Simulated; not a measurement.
Species: C$_{3}$H$_{8}$GeO$_{3}$, SMILES `C=C[CH2][Ge]([OH])([OH])[OH]` (charge 0, multiplicity 1).

Calculation: CAM-B3LYP-D3(BJ)/def2-TZVP // B3LYP-D3(BJ)/def2-SVP.

Input:
```yaml
crystal:
  periodic: [false, false, false]
  atoms:
    - { symbol: C, position_ang: [2.593011, -0.343405, 0.263287] }
    - { symbol: C, position_ang: [1.424932, -0.855792, -0.135804] }
    - { symbol: C, position_ang: [0.418166, -0.150871, -0.990192] }
    - { symbol: Ge, position_ang: [-1.207457, 0.253357, 0.013241] }
    - { symbol: O, position_ang: [-2.443955, 0.729589, -1.17376] }
    - { symbol: O, position_ang: [-1.755632, -1.162067, 0.934403] }
    - { symbol: O, position_ang: [-1.050245, 1.502199, 1.278265] }
    - { symbol: H, position_ang: [2.913263, 0.659568, -0.038941] }
    - { symbol: H, position_ang: [3.27157, -0.908187, 0.907724] }
    - { symbol: H, position_ang: [1.137842, -1.858724, 0.202056] }
    - { symbol: H, position_ang: [0.811794, 0.791028, -1.403469] }
    - { symbol: H, position_ang: [0.085283, -0.777229, -1.834806] }
    - { symbol: H, position_ang: [-3.339236, 0.664441, -0.813818] }
    - { symbol: H, position_ang: [-1.869982, -0.942277, 1.869505] }
    - { symbol: H, position_ang: [-0.989254, 2.398369, 0.92221] }
basis:
  gaussian: { orbitals: def2-tzvp }
hamiltonian:
  xc: cam_b3lyp
  dispersion: d3bj
output:
  orbitals: { seedname: orb }
  forces: true
magnetization:
  spin_polarized: false
```

Output:

```
Functional definition: CAM-B3LYP
1734 factors; their error is unknown
454 factors; integrals over basis functions are off by at most 1.5e-5 eV
mean field evaluation 1: about -65890.3403 eV, gradient 9.7e1 eV
mean field evaluation 2: about -65883.3102 eV, gradient 1.2e2 eV
mean field evaluation 4: about -65906.0662 eV, gradient 2.9e0 eV
mean field evaluation 8: about -65906.0875 eV, gradient 5.5e-2 eV
mean field evaluation 16: about -65906.2775 eV, gradient 3.2e-4 eV
mean field -65906.27747047 eV, -2422.0110241604 hartree, gradient 5.5e-5 eV, S^2 0.000000; 0 other end points of the search recorded, 0 dependent functions left out
reference -65906.27761964 eV, -2422.0110296423 hartree; 41, 41 occupied and 241, 241 virtual orbitals, 1734 factors
Total energy: -65906.55110677 eV, -2422.0210801091 hartree
Atom 0 at     2.593011    -0.343405     0.263287 Å, force    -0.423629    -0.158635    -0.167468 eV/Å
Atom 1 at     1.424932    -0.855792    -0.135804 Å, force     0.518166     0.068568     0.275711 eV/Å
Atom 2 at     0.418166    -0.150871    -0.990192 Å, force    -0.055422     0.090759    -0.158894 eV/Å
Atom 3 at    -1.207457     0.253357     0.013241 Å, force    -0.014778    -0.052899     0.033878 eV/Å
Atom 4 at    -2.443955     0.729589    -1.173760 Å, force    -0.045219    -0.101298     0.358200 eV/Å
Atom 5 at    -1.755632    -1.162067     0.934403 Å, force     0.032051     0.353272     0.118364 eV/Å
Atom 6 at    -1.050245     1.502199     1.278265 Å, force    -0.012856     0.024468    -0.373143 eV/Å
Atom 7 at     2.913263     0.659568    -0.038941 Å, force    -0.128675    -0.371992     0.105708 eV/Å
Atom 8 at     3.271570    -0.908187     0.907724 Å, force    -0.267916     0.203107    -0.248838 eV/Å
Atom 9 at     1.137842    -1.858724     0.202056 Å, force     0.131942     0.352088    -0.124982 eV/Å
Atom 10 at     0.811794     0.791028    -1.403469 Å, force    -0.107348    -0.323456     0.142841 eV/Å
Atom 11 at     0.085283    -0.777229    -1.834806 Å, force     0.152428     0.197349     0.285870 eV/Å
Atom 12 at    -3.339236     0.664441    -0.813818 Å, force     0.229102     0.039028    -0.133522 eV/Å
Atom 13 at    -1.869982    -0.942277     1.869505 Å, force     0.021159    -0.088069    -0.244004 eV/Å
Atom 14 at    -0.989254     2.398369     0.922210 Å, force    -0.029006    -0.232290     0.130279 eV/Å
Dipole moment:     0.033635     0.244026     0.039893 e Å
```

Cost: very roughly 30 core-seconds.
